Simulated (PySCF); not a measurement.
Ag(CO)(CF3), C2AgF3O (singlet state).
SMILES: `[O+]#[C-]->[Ag][C](F)(F)F`

Computed, not measured: PySCF, PBE0-D3(BJ)/def2-SVP geometry optimisation, gas phase, def2 core potentials past Kr.

Masses are those of the commonest isotopes; rigid-rotor values at the optimised geometry. 

(1) Give the principal moments of inertia and the rotational constants in MHz.

(2) Classify the top.

(3) Where do the R-branch lines fall?

(4) Estimate the classical rotational partition function at 50 K, 100 K and 500 K.

Results:

(1) Ia = 88.09, Ib = 658.62, Ic = 658.66 u·Å²; 505379 MHz·u·Å²/I gives A = 5737, B = 767.3, C = 767.3 MHz.

(2) A prolate symmetric top, as the point group C3v requires two equal moments: κ = (2 × 767.3 − 5737 − 767.3)/(5737 − 767.3) = -1.00.

(3) The dipole of 6.31 D lies along the symmetry axis, so ΔK = 0 and J+1 ← J falls at 2B(J+1) for every K: 1.53 GHz, 3.07 GHz, 4.60 GHz, 6.14 GHz, 7.67 GHz for J = 0 to 4.

(4) Point group C3v, symmetry number σ = 3; q = (√π/σ)·√((kT/h)³/(ABC)), k/h = 20836.6 MHz/K: 10800 at 50 K, 30600 at 100 K, 342000 at 500 K.

Not checked by PBE0-D3(BJ)/def2-SVP frequencies. These are rigid-rotor constants of the computed structure; measured ground-state constants (B0) also hold zero-point vibration.

The run took 49 s of wall time on one thread, x86-64 server, on a shared host. This is the geometry optimisation.
